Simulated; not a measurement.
Results of a calculation; reference values are marked as such.
Ho V, configuration [Xe] 4f9.

Level of theory: scalar-relativistic Kohn-Sham, SCAN, spin-polarised, spherical densities, finite nucleus; open shells are filled with parallel spins first (spin-orbit coupling, left out, can overturn this in heavy ions); meta-GGA in the generalised Kohn-Sham scheme; Fermi nuclear charge, rms radius 5.2022 fm (a radial shooting solver on a logarithmic mesh with Libxc functionals).

Energy parts (eV):
part                      energy
total                 -343245.66
kinetic                371187.48
electron-nucleus      -837754.72
Hartree                130662.21
exchange-correlation    -7340.64

Orbitals (lengths in bohr, moments of r in powers of bohr; r(max) is where P^2 peaks; r(90%) holds 90 % of the orbital's charge):
| orbital | occ. | eigenvalue (eV) | r(max) | r(90%) |
|---|---|---|---|---|
| 1s down | 1 | -55620.01 | 0.01311 | 0.0376 |
| 1s up | 1 | -55620.01 | 0.01311 | 0.0376 |
| 2s up | 1 | -9372.352 | 0.07454 | 0.136 |
| 2s down | 1 | -9372.236 | 0.07454 | 0.136 |
| 2p up | 3 | -8305.126 | 0.06062 | 0.127 |
| 2p down | 3 | -8305.041 | 0.06062 | 0.127 |
| 3s up | 1 | -2148.509 | 0.2109 | 0.337 |
| 3s down | 1 | -2145.775 | 0.2109 | 0.336 |
| 3p up | 3 | -1820.142 | 0.2076 | 0.342 |
| 3p down | 3 | -1817.314 | 0.2075 | 0.342 |
| 3d up | 5 | -1403.210 | 0.1699 | 0.324 |
| 3d down | 5 | -1400.913 | 0.1698 | 0.323 |
| 4s up | 1 | -475.5070 | 0.4837 | 0.742 |
| 4s down | 1 | -469.5730 | 0.4835 | 0.743 |
| 4p up | 3 | -366.5400 | 0.5049 | 0.795 |
| 4p down | 3 | -360.6666 | 0.5048 | 0.797 |
| 4d up | 5 | -218.9940 | 0.5216 | 0.886 |
| 4d down | 5 | -213.0911 | 0.5218 | 0.891 |
| 5s up | 1 | -99.1005 | 1.105 | 1.74 |
| 5s down | 1 | -97.5634 | 1.118 | 1.77 |
| 5p up | 3 | -71.6383 | 1.246 | 2.01 |
| 5p down | 3 | -70.4131 | 1.256 | 2.04 |
| 4f up | 7 | -57.9314 | 0.5136 | 1.23 |
| 4f down | 2 | -52.2135 | 0.5163 | 1.28 |

The highest occupied level is 4f down at -52.213 eV. The spin density at the nucleus is 2.50 e/bohr^3 (1s 0.03, 2s -1.76, 3s -22.92, 4s 9.45, 5s 17.70). Spin moment in Bohr magnetons: 5.

Time and hardware: the run behind this took 0.33 s of wall time on one thread (processor not recorded).
